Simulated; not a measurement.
Born–Oppenheimer molecular dynamics of C$_{2}$H$_{8}$BNO (13 atoms, charge 0, multiplicity 1). It starts from a rough guess of a transition structure, not a stationary point.

All numbers below come from UKS PBE0-D4/STO-3G.

```
ensemble                      : NVE (velocity Verlet)
time step                     : 0.5 fs
steps asked                   : 150
starting velocities drawn for : 300 K
seed                          : 434378
```

Frames 0.5 fs apart, positions in Å.

Velocities at 60.0 fs (Å/ps):

```
B 9.51 16.87 -2.57
N -14.03 -8.93 -14.78
C 7.63 -6.94 16.39
O 8.31 -0.63 5.67
C -6.89 -0.81 -9.42
H -30.95 -25.96 -5.14
H -19.61 79.16 -0.66
H 8.65 -15.36 1.61
H 0.82 -5.40 2.65
H 20.13 0.66 40.29
H 2.01 17.39 17.40
H -37.27 -7.58 2.86
H 8.46 2.62 0.76
```

```xyz
13
Properties=species:S:1:pos:R:3 time_fs=60.0 energy_less_start_eV=-1.219 T=1158
B 0.131 0.243 -0.860
N 1.004 -0.869 -0.458
C 0.076 -1.698 0.283
O -0.340 1.581 -0.417
C -1.421 1.869 0.435
H -1.652 1.038 1.085
H 0.108 0.242 -2.100
H 1.114 -1.443 -1.368
H 0.528 -2.346 1.075
H -0.672 -1.123 0.772
H -0.414 -2.308 -0.479
H -1.145 2.649 1.101
H -2.313 2.220 -0.057
13
Properties=species:S:1:pos:R:3 time_fs=60.5 energy_less_start_eV=-1.321 T=1229
B 0.136 0.252 -0.862
N 0.997 -0.873 -0.465
C 0.079 -1.702 0.291
O -0.335 1.581 -0.415
C -1.424 1.869 0.430
H -1.669 1.024 1.083
H 0.098 0.282 -2.099
H 1.120 -1.450 -1.366
H 0.529 -2.349 1.076
H -0.663 -1.122 0.793
H -0.414 -2.300 -0.470
H -1.163 2.647 1.104
H -2.310 2.221 -0.058
13
Properties=species:S:1:pos:R:3 time_fs=61.0 energy_less_start_eV=-1.438 T=1311
B 0.141 0.262 -0.865
N 0.990 -0.877 -0.473
C 0.083 -1.706 0.300
O -0.331 1.579 -0.412
C -1.428 1.868 0.426
H -1.687 1.009 1.082
H 0.088 0.322 -2.094
H 1.126 -1.453 -1.361
H 0.529 -2.351 1.075
H -0.657 -1.119 0.816
H -0.416 -2.295 -0.459
H -1.179 2.649 1.110
H -2.310 2.223 -0.062
13
Properties=species:S:1:pos:R:3 time_fs=61.5 energy_less_start_eV=-1.556 T=1393
B 0.146 0.273 -0.868
N 0.983 -0.881 -0.481
C 0.087 -1.711 0.309
O -0.326 1.578 -0.410
C -1.431 1.867 0.422
H -1.705 0.994 1.080
H 0.079 0.363 -2.088
H 1.134 -1.455 -1.355
H 0.531 -2.354 1.074
H -0.653 -1.114 0.841
H -0.420 -2.292 -0.448
H -1.193 2.655 1.119
H -2.314 2.224 -0.069
13
Properties=species:S:1:pos:R:3 time_fs=62.0 energy_less_start_eV=-1.659 T=1465
B 0.151 0.284 -0.872
N 0.976 -0.885 -0.489
C 0.090 -1.716 0.318
O -0.321 1.576 -0.408
C -1.434 1.865 0.419
H -1.724 0.981 1.077
H 0.070 0.403 -2.079
H 1.143 -1.455 -1.348
H 0.534 -2.358 1.073
H -0.650 -1.109 0.866
H -0.426 -2.292 -0.436
H -1.206 2.663 1.129
H -2.320 2.227 -0.080
13
Properties=species:S:1:pos:R:3 time_fs=62.5 energy_less_start_eV=-1.736 T=1519
B 0.156 0.297 -0.877
N 0.969 -0.888 -0.496
C 0.093 -1.721 0.328
O -0.315 1.573 -0.406
C -1.437 1.863 0.416
H -1.744 0.970 1.072
H 0.063 0.442 -2.069
H 1.153 -1.454 -1.341
H 0.539 -2.364 1.072
H -0.646 -1.104 0.891
H -0.435 -2.296 -0.423
H -1.217 2.673 1.140
H -2.328 2.229 -0.094
13
Properties=species:S:1:pos:R:3 time_fs=63.0 energy_less_start_eV=-1.788 T=1556
B 0.161 0.310 -0.882
N 0.961 -0.890 -0.504
C 0.096 -1.726 0.338
O -0.310 1.570 -0.404
C -1.440 1.861 0.414
H -1.762 0.961 1.065
H 0.058 0.479 -2.058
H 1.164 -1.454 -1.336
H 0.547 -2.371 1.072
H -0.642 -1.099 0.915
H -0.446 -2.302 -0.409
H -1.227 2.682 1.151
H -2.338 2.231 -0.110
13
Properties=species:S:1:pos:R:3 time_fs=63.5 energy_less_start_eV=-1.824 T=1581
B 0.166 0.323 -0.888
N 0.953 -0.892 -0.511
C 0.099 -1.731 0.348
O -0.305 1.567 -0.402
C -1.443 1.858 0.412
H -1.780 0.956 1.055
H 0.054 0.515 -2.048
H 1.176 -1.453 -1.333
H 0.556 -2.380 1.073
H -0.636 -1.096 0.938
H -0.460 -2.310 -0.394
H -1.236 2.691 1.161
H -2.347 2.232 -0.128
13
Properties=species:S:1:pos:R:3 time_fs=64.0 energy_less_start_eV=-1.855 T=1604
B 0.172 0.337 -0.895
N 0.945 -0.894 -0.519
C 0.101 -1.736 0.358
O -0.299 1.563 -0.400
C -1.446 1.855 0.411
H -1.798 0.954 1.044
H 0.053 0.549 -2.039
H 1.189 -1.454 -1.334
H 0.569 -2.391 1.076
H -0.628 -1.094 0.959
H -0.475 -2.320 -0.378
H -1.245 2.698 1.170
H -2.356 2.232 -0.148
13
Properties=species:S:1:pos:R:3 time_fs=64.5 energy_less_start_eV=-1.891 T=1629
B 0.177 0.351 -0.902
N 0.937 -0.895 -0.525
C 0.102 -1.741 0.368
O -0.294 1.560 -0.398
C -1.450 1.852 0.411
H -1.814 0.954 1.030
H 0.054 0.581 -2.033
H 1.203 -1.456 -1.337
H 0.584 -2.403 1.079
H -0.618 -1.095 0.978
H -0.491 -2.332 -0.359
H -1.253 2.702 1.175
H -2.362 2.230 -0.168
13
Properties=species:S:1:pos:R:3 time_fs=65.0 energy_less_start_eV=-1.937 T=1662
B 0.183 0.365 -0.909
N 0.928 -0.895 -0.532
C 0.103 -1.745 0.378
O -0.289 1.556 -0.395
C -1.453 1.849 0.411
H -1.829 0.958 1.014
H 0.058 0.611 -2.029
H 1.218 -1.458 -1.342
H 0.601 -2.417 1.083
H -0.605 -1.097 0.994
H -0.509 -2.345 -0.338
H -1.261 2.703 1.178
H -2.365 2.227 -0.189
13
Properties=species:S:1:pos:R:3 time_fs=65.5 energy_less_start_eV=-1.992 T=1700
B 0.189 0.380 -0.917
N 0.919 -0.894 -0.538
C 0.104 -1.750 0.388
O -0.284 1.552 -0.392
C -1.457 1.846 0.412
H -1.843 0.963 0.997
H 0.064 0.638 -2.030
H 1.233 -1.462 -1.349
H 0.620 -2.431 1.087
H -0.590 -1.102 1.009
H -0.527 -2.359 -0.315
H -1.268 2.701 1.178
H -2.365 2.223 -0.209
```

Of the whole run (75 fs, mean temperature of the second half 1512 K): The conserved energy stayed within 0.29 meV per atom of its start (net change -0.12 meV per atom), so the integration is sound. The system heated up, since it started high on the potential surface and ran downhill. A run of 0.075 ps of so small a system gives no equilibrium averages. The orbitals stay closed-shell, which can raise the energy where a bond breaks towards radicals; this wasn't checked here. Limits of this set-up: minimal basis.

The run took 7.2 min on 1 thread of Arm Neoverse V2, on a shared host, peak memory 0.13 GiB.
